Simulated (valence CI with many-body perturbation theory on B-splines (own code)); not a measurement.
**Rg IX: what each term of the Hamiltonian does**

Computed by valence CI with perturbative core correlation (CI+MBPT): three valence electrons over a frozen Dirac-Fock core [Rn] 5f14, a basis of 9 s, 9 p, 10 d, 8 f, 5 g, 3 h, 1 i functions for each j, with the one-electron correlation potential Σ1 (screened to all orders), the two-electron term Σ2, the three-electron term Σ3, Breit, model QED; selected single and double excitations, second order for the rest, scaled by the run's own slope (own B-spline code, finite nucleus).

No measured levels were compared; by estimate terms of the open shell hold to 2 to 4 % of their energy, and close levels can change places; different configurations can be misplaced against each other by 1,000 to 8,000 cm⁻¹. Core correlation moves these levels by up to 16000 cm⁻¹, and in measured spectra 5 to 20 % of such shifts remained as error; rates that hang on mixing are uncertain with them. The list stops below the first excitations out of the core. The start configuration was taken from a lighter ion of the sequence.

Each rung adds one term. CI alone is the Dirac-Coulomb CI over the frozen core; QED comes last and gives the full result, which names the levels. Energies are above (6d3/2^3) J=3/2 on the same rung, in cm⁻¹.

Levels are named by their leading jj configuration (3d3/2^4 stands for four electrons in 3d with j = 3/2), which in mixed levels can hold well under half, so a name can repeat and another be missing. Letters in brackets count levels of one name in rising energy.

| Level | CI alone | + Σ1 | + Σ2 | + Σ3 | + Breit | Full |
| --- | --- | --- | --- | --- | --- | --- |
| (6d3/2^2 6d5/2) J=5/2 [a] | 24570 | 26985 | 27274 | 27286 | 26884 | 26967 |
| (6d3/2^2 6d5/2) J=3/2 | 30243 | 32576 | 32803 | 32872 | 32498 | 32583 |
| (6d3/2^2 6d5/2) J=7/2 | 33161 | 35801 | 36151 | 36136 | 35701 | 35791 |
| (6d3/2^2 6d5/2) J=1/2 | 34368 | 36781 | 36957 | 37028 | 36644 | 36737 |
| (6d3/2^2 6d5/2) J=9/2 | 34777 | 37293 | 37563 | 37556 | 37139 | 37223 |
| (6d3/2^2 6d5/2) J=5/2 [b] | 52428 | 55464 | 55775 | 55736 | 55266 | 55373 |
| (6d3/2 6d5/2^2) J=7/2 [a] | 57764 | 62558 | 63485 | 63477 | 62688 | 62858 |
| (6d3/2 6d5/2^2) J=9/2 | 61564 | 66538 | 67256 | 67276 | 66450 | 66623 |
| (6d3/2 6d5/2^2) J=3/2 [a] | 64771 | 69642 | 70907 | 70881 | 70101 | 70285 |
| (6d3/2 6d5/2^2) J=1/2 | 65452 | 70364 | 71536 | 71615 | 70833 | 71035 |
| (6d3/2 6d5/2^2) J=11/2 | 70906 | 75940 | 76470 | 76449 | 75619 | 75792 |
| (6d3/2 6d5/2^2) J=5/2 [a] | 72052 | 76687 | 77013 | 76922 | 76181 | 76349 |
| (6d3/2 6d5/2^2) J=5/2 [b] | 74804 | 79801 | 80980 | 80943 | 80161 | 80377 |
| (6d3/2 6d5/2^2) J=7/2 [b] | 78083 | 83036 | 83612 | 83568 | 82775 | 82963 |
| (6d3/2 6d5/2^2) J=3/2 [b] | 88807 | 94645 | 97010 | 97014 | 96121 | 96353 |
| (6d5/2^3) J=9/2 | 93512 | 100900 | 102500 | 102489 | 101276 | 101547 |
| (6d3/2^2 7s) J=3/2 | 104199 | 106275 | 110214 | 110400 | 110670 | 111696 |
| (6d5/2^3) J=3/2 | 107539 | 114161 | 115619 | 115507 | 114468 | 114771 |
| (6d3/2^2 7s) J=5/2 | 110191 | 112430 | 116676 | 116786 | 117044 | 118077 |
| (6d5/2^3) J=5/2 | 114446 | 121619 | 124084 | 123997 | 122864 | 123159 |
| (6d3/2^2 7s) J=1/2 | 126468 | 128788 | 132764 | 132907 | 133183 | 134257 |
| (6d3/2 6d5/2 7s) J=7/2 [a] | 134533 | 138977 | 143718 | 143893 | 143791 | 144958 |
| (6d3/2 6d5/2 7s) J=5/2 [a] | 140162 | 144447 | 149110 | 149239 | 149167 | 150310 |
| (6d3/2 6d5/2 7s) J=3/2 [a] | 144944 | 149350 | 153587 | 153771 | 153695 | 154863 |
| (6d3/2 6d5/2 7s) J=9/2 | 146852 | 151666 | 156486 | 156584 | 156426 | 157595 |
| (6d3/2 6d5/2 7s) J=5/2 [b] | 148888 | 153451 | 158121 | 158170 | 158046 | 159164 |
| (6d3/2 6d5/2 7s) J=3/2 [b] | 154510 | 159163 | 163896 | 163918 | 163801 | 164937 |
| (6d3/2 6d5/2 7s) J=7/2 [b] | 155340 | 159913 | 164257 | 164312 | 164197 | 165332 |
| (6d3/2 6d5/2 7s) J=1/2 | 161398 | 165813 | 170254 | 170186 | 170110 | 171201 |
| (6d5/2^2 7s) J=9/2 | 173393 | 180026 | 185097 | 185150 | 184682 | 185927 |
| (6d5/2^2 7s) J=5/2 | 179637 | 186605 | 192221 | 192297 | 191788 | 193042 |

Task: How does the ionisation energy move along the ladder, and which term matters most?

Result: CI alone 114.20, + Σ1 116.09, + Σ2 116.86, + Σ3 116.85, + Breit 116.79, + QED 116.82 eV. The largest step is Σ1, 1.89 eV.

The calculation behind this took 2.9 min (wall time) on one thread of Intel Xeon at 2.3 GHz. The host was shared with other jobs, which can slow a run.
